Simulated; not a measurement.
Consider the isomerisation: `[SiH3]C1[SiH2]N[SiH2]1` → `N[SiH]1C[SiH2][SiH2]1`.

Isolated molecules relaxed with PBE0-D4/def2-TZVP; ΔE leaves out vibrations. CBS: MP2 limit from def2 TZ/QZ plus the TZ coupled-cluster correction, frozen cores. DFT in def2-TZVPP. B3LYP here is the variant with VWN-RPA as its local correlation; programs differ in this. Each species was taken in one conformer, which may not be the lowest.

| level | ΔE (kJ/mol) | difference from CCSD(T)/CBS |
| --- | --- | --- |
| PBE-D4 | 41.2 | -35.9 |
| r2SCAN-D4 | 62.3 | -14.8 |
| PBE0-D4 | 53.4 | -23.7 |
| B3LYP-D4 | 71.7 | -5.4 |
| ωB97X-V | 73.6 | -3.5 |
| ωB97M-V | 81.1 | 4.0 |
| B2PLYP | 76.9 | -0.2 |
| PBE | 38.8 | -38.3 |
| r2SCAN | 61.9 | -15.2 |
| PBE0 | 51.5 | -25.6 |
| B3LYP | 67.8 | -9.3 |
| HF/def2-TZVPP | 103.1 | 26.0 |
| MP2/def2-TZVPP | 89.1 | 12.0 |
| SCS-MP2/def2-TZVPP | 93.8 | 16.7 |
| CCSD/def2-TZVPP | 80.4 | 3.3 |
| CCSD(T)/def2-TZVPP | 76.2 | -0.9 |
| HF/def2-QZVPP | 105.6 | 28.5 |
| MP2/def2-QZVPP | 90.4 | 13.3 |
| SCS-MP2/def2-QZVPP | 94.8 | 17.7 |
| HF/CBS(def2) | 105.9 | 28.8 |
| MP2/CBS(def2) | 90.0 | 12.9 |
| CCSD/CBS(def2) | 81.3 | 4.2 |
| CCSD(T)/CBS | 77.1 | 0 |

Largest T1 diagnostic among the species: 0.013.

The D4 term adds +3.9 kJ/mol with B3LYP and +1.9 kJ/mol with PBE0; it sums over pairs of atoms, weighted by their polarisabilities, and B3LYP, whose exchange is more repulsive, gets the larger term. From PBE to PBE0 (25 % exact exchange), in def2-TZVPP and without D4, ΔE moves by +12.7 kJ/mol.

CCSD(T)/CBS has its own doubt, a few kJ/mol and more with outer-core shells, so smaller differences from it don't rank the levels.

Wall times of runs on species here (14 atoms): PBE-D4/def2-TZVPP single point (2 runs), 2.3 to 4.4 s each; r2SCAN-D4/def2-TZVPP single point (2 runs), 3.8 to 8.5 s each; B3LYP-D4/def2-TZVPP single point (2 runs), 4.5 to 9.5 s each; wB97M-V/def2-TZVPP single point (2 runs), 10 to 22 s each; MP2/def2-QZVPP single point (2 runs), 24 to 47 s each; CCSD(T)/def2-TZVPP single point (2 runs), 3.1 to 16 min each. They ran on 4 threads of Arm Neoverse V1 or Intel Xeon 6975P-C. The hosts were shared with other jobs. The program was a development build.
